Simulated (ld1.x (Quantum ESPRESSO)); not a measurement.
**Transferability test, TM potential for radium (Ra)**

radium (Ra), norm-conserving Troullier–Martins (Kleinman–Bylander form), made with ld1.x (Quantum ESPRESSO) 7.5 (PBE, scalar-relativistic). Core [Rn], reference 6d0 7s1 7p1. Waves: 7s (bound): rc 4.20 bohr; 6d (bound, empty): rc 3.75 bohr; 7p (bound): rc 3.85 bohr. Local part: the p channel. Core correction: Bessel-smoothed model core inside 3.55 bohr.

Energies are relative to the spin-unpolarised reference configuration 6d0 7s1 7p1; without spin polarisation the order of configurations can differ from experiment. The frozen-core shift is the all-electron ΔE with the core orbitals held at their reference shape minus the fully relaxed ΔE.

| valence configuration | charge | ΔE all-electron (eV) | error AE − PS (meV) | frozen-core shift (meV) |
| --- | --- | --- | --- | --- |
| 6d0 7s2 7p0 | 0 | -2.341 | -10 | +11 |
| 6d0 7s1 7p0 | +1 | 3.104 | -2.7 | +2.7 |
| 6d1 7s0 7p0 | +1 | 4.739 | -33 | +15 |
| 6d0 7s0 7p2 | 0 | 2.469 | 0.0 | +13 |
| 6d0.5 7s1.5 7p0 | 0 | -1.354 | -22 | +21 |
| 6d1 7s1 7p0 | 0 | -0.361 | -41 | +32 |

(1) What are ΔE and the potential's error for 6d0 7s1.5 7p0?

Levels in the configuration 6d0 7s1.5 7p0:

```csv
level,all-electron (eV),pseudo (eV)
7s,-5.423,-5.412
```

Note: ghost state, extra bound levels that the all-electron valence spectrum of the same l lacks: s at -33.2 eV. A true bound ghost makes a file unfit for plane-wave use.

Results:

(1) ΔE = -0.172 eV all-electron; the error (AE − PS) is -3.6 meV.

The calculation behind this took 3.2 s on one thread (processor not recorded).
